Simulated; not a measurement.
Species: No. Configuration: [Xe] 4f14 5d10 5f14 6p6 7s2 7p2 (not the ground configuration). All-electron calculation, scalar-relativistic Kohn-Sham, PBEsol, spin-unpolarised, spherical densities, finite nucleus; Fermi nuclear charge, rms radius 5.9 fm (estimated from 0.836 A^(1/3) + 0.57 fm). Program: a radial shooting solver on a logarithmic mesh with Libxc functionals.

X-ray form factor f0, the Fourier transform of the density (f0(0) = 102):

| sin(theta)/lambda (1/angstrom) | f0 (electrons) |
|---|---|
| 0.05 | 100.117 |
| 0.1 | 96.020 |
| 0.15 | 91.520 |
| 0.2 | 86.996 |
| 0.25 | 82.423 |
| 0.3 | 77.870 |
| 0.4 | 69.324 |
| 0.5 | 62.004 |
| 0.6 | 55.934 |
| 0.8 | 46.648 |
| 1 | 39.957 |
| 1.25 | 33.751 |
| 1.5 | 28.785 |
| 2 | 21.006 |

The calculation behind this took 0.23 s of wall time on one thread (processor not recorded).
